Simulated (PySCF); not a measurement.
C$_{3}$H$_{8}$N, charge -1, singlet, geometry from GFN2-xTB (a state made from the parent by changing its charge) (in this run its highest filled SCF level lies above zero, so its values depend strongly on the basis, on diffuse functions most of all). Base run: CAMB3LYP/STO-3G run with PySCF.

PySCF was given this input:
```python
from pyscf import gto, scf, dft

mol = gto.Mole()
mol.atom = '''
    C    -1.065142    0.874826    0.434757
    C    -0.056314   -0.086347   -0.356376
    C     1.367279    0.353451    0.033859
    N    -0.192816   -1.436814   -0.148502
    H    -0.878204    1.931796    0.219201
    H    -0.959255    0.705549    1.506426
    H    -2.091233    0.638633    0.150053
    H    -0.200068    0.300944   -1.469768
    H     1.523705    1.420902   -0.145040
    H     1.533793    0.139231    1.088265
    H     2.093211   -0.213615   -0.545657
    H    -1.147175   -1.717321   -0.437409
'''
mol.basis = 'sto-3g'
mol.charge = -1
mol.spin = 0
mol.verbose = 4
mol.build()

mf = dft.RKS(mol)
mf.xc = 'camb3lyp'
mf.kernel()
mf.analyze()
```

The base run was repeated with changes; each row names its change, and settings that it needs were set with it.

```tsv
change	ΔE vs base (µEh)	grid points	electrons on the grid
base	0.0	134720	34.00004
grids.prune = dft.gen_grid.sg1_prune	-20.6	59800	34.00024
grids.becke_scheme = stratmann	-0.6	134720	34.00004
grids.radi_method = mura_knowles	0.0	129104	34.00004
grids.atom_grid = (150, 974)	3.5	976080	34.00000
grids.prune = dft.gen_grid.treutler_prune	-2.8	115496	34.00005
grids.atom_grid = (30, 110)	-196	29568	34.00172
grids.atom_grid = (75, 302)	0.0	174960	34.00004
grids.level = 5	3.5	359368	34.00000
grids.atom_grid = (50, 194)	-20.4	79320	34.00023
grids.level = 2	-0.4	87592	34.00004
```
